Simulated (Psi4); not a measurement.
Someone meant to run HF/STO-3G in Psi4 1.11 on diisopropyl selenide (C6H14Se), singlet, at a GFN2-xTB geometry.

Psi4 was given this input:
```
memory 2 GB

molecule {
0 1
  C     1.86446653    1.29407804    0.80317924
  C     1.50690558   -0.17259937    0.65139770
  C     2.68489215   -0.99790827    0.16360737
  Se   -0.00341687   -0.41315183   -0.64432887
  C    -1.48670476    0.35052891    0.47190419
  C    -1.91146264    1.70546761   -0.06583612
  C    -2.64416304   -0.63203627    0.51247011
  H     2.19116429    1.70310963   -0.15088233
  H     2.67491464    1.40507664    1.52279648
  H     1.01422512    1.87378939    1.15742322
  H     1.13115908   -0.57491929    1.59824306
  H     2.40312917   -2.04381665    0.05518323
  H     3.50766455   -0.92945013    0.87370971
  H     3.02915302   -0.63217163   -0.80266792
  H    -1.04753119    0.45505650    1.46887565
  H    -1.06670254    2.38915777   -0.11779913
  H    -2.32805585    1.59998211   -1.06575793
  H    -2.67131268    2.14223315    0.58145157
  H    -2.31920383   -1.59481014    0.90161164
  H    -3.04810621   -0.78347580   -0.48724072
  H    -3.43792651   -0.24778338    1.15189977
units bohr
}

set basis sto-3g

energy('scf')
print_variables()
```

It wrote (shortened):

```
   => Loading Basis Set <=

    Name: STO-3G
    Role: ORBITAL
    Keyword: BASIS

         ---------------------------------------------------------
                                   SCF
               by Justin Turney, Rob Parrish, Andy Simmonett
                          and Daniel G. A. Smith
                              RHF Reference
         ---------------------------------------------------------

  ==> Geometry <==

    Molecular point group: c1
    Full point group: C1

    Geometry (in Bohr), charge = 0, multiplicity = 1:

       Center              X                  Y                   Z               Mass
    ------------   -----------------  -----------------  -----------------  -----------------
         C            1.864906416310     1.352189687740     0.889386671302    12.000000000000
         C            1.507345466310    -0.114487722260     0.737605131302    12.000000000000
         C            2.685332036310    -0.939796622260     0.249814801302    12.000000000000
         SE          -0.002976983690    -0.355040182260    -0.558121438698    79.916521800000
         C           -1.486264873690     0.408640557740     0.558111621302    12.000000000000
         C           -1.911022753690     1.763579257740     0.020371311302    12.000000000000
         C           -2.643723153690    -0.573924622260     0.598677541302    12.000000000000
         H            2.191604176310     1.761221277740    -0.064674898698     1.007825032230
         H            2.675354526310     1.463188287740     1.609003911302     1.007825032230
         H            1.014665006310     1.931901037740     1.243630651302     1.007825032230
         H            1.131598966310    -0.516807642260     1.684450491302     1.007825032230
         H            2.403569056310    -1.985705002260     0.141390661302     1.007825032230
         H            3.508104436310    -0.871338482260     0.959917141302     1.007825032230
         H            3.029592906310    -0.574059982260    -0.716460488698     1.007825032230
         H           -1.047091303690     0.513168147740     1.555083081302     1.007825032230
         H           -1.066262653690     2.447269417740    -0.031591698698     1.007825032230
         H           -2.327615963690     1.658093757740    -0.979550498698     1.007825032230
         H           -2.670872793690     2.200344797740     0.667659001302     1.007825032230
[...]
   -------------------------
     A         62      62
   -------------------------
    Total      62      62
   -------------------------

  ==> Iterations <==

                           Total Energy        Delta E     RMS |[F,P]|

   @DF-RHF iter SAD: -2626.81434583874307   -2.62681e+03   0.00000e+00
   @DF-RHF iter   1: -2587.35464119882408    3.94597e+01   8.86847e-03 ADIIS/DIIS
   @DF-RHF iter   2: -2587.46078202018452   -1.06141e-01   1.01213e-03 ADIIS/DIIS
   @DF-RHF iter   3: -2587.46234854287150   -1.56652e-03   1.59639e-04 ADIIS/DIIS
   @DF-RHF iter   4: -2587.46239857065120   -5.00278e-05   1.57037e-05 DIIS
   @DF-RHF iter   5: -2587.46239925949976   -6.88849e-07   2.52671e-06 DIIS
   @DF-RHF iter   6: -2587.46239928555906   -2.60593e-08   4.66515e-07 DIIS
  Energy and wave function converged.

  ==> Post-Iterations <==

    Orbital Energies [Eh]
    ---------------------

    Doubly Occupied:

[...]
    Virtual:

[...]
    Final Occupation by Irrep:
              A
    DOCC [    42 ]
    NA   [    42 ]
    NB   [    42 ]

  @DF-RHF Final Energy: -2587.46239928555906

   => Energetics <=

    Nuclear Repulsion Energy =           1066.3038362895870250
    One-Electron Energy =               -5687.5800754110368871
    Two-Electron Energy =                2033.8138398358910308
    Total Energy =                      -2587.4623992855590586

Computation Completed

Properties will be evaluated at   0.000000,   0.000000,   0.000000 [a0]

Properties computed using the SCF density matrix

 Multipole Moments:

 ------------------------------------------------------------------------------------
     Multipole            Electronic (a.u.)      Nuclear  (a.u.)        Total (a.u.)
 ------------------------------------------------------------------------------------

 L = 1.  Multiply by 2.5417464519 to convert [e a0] to [Debye]
 Dipole X            :          0.0163858            0.0369509            0.0533367
 Dipole Y            :         -4.6846485            4.8813783            0.1967298
 Dipole Z            :         -6.4854742            7.2414239            0.7559497
 Magnitude           :                                                    0.7829479

 ------------------------------------------------------------------------------------

  Variable Map:
  ----------------------------------------------------------------------------
[...]
  Array Variable Map:
  ----------------------------------------------------------------------------
[...]
[...]
```

Problem. Why isn't this the intended calculation, and what should change?

Solution. Units bohr was typed over coordinates in ångström. The run ends without an error, but with the wrong result: -2587.46240 Eh against -2606.17400 Eh for the correct input (18.71 Eh). Signs: nuclear repulsion 1066.30 Eh in place of 564.26 Eh. Mend: drop the line.
```diff
-units bohr
 }
```
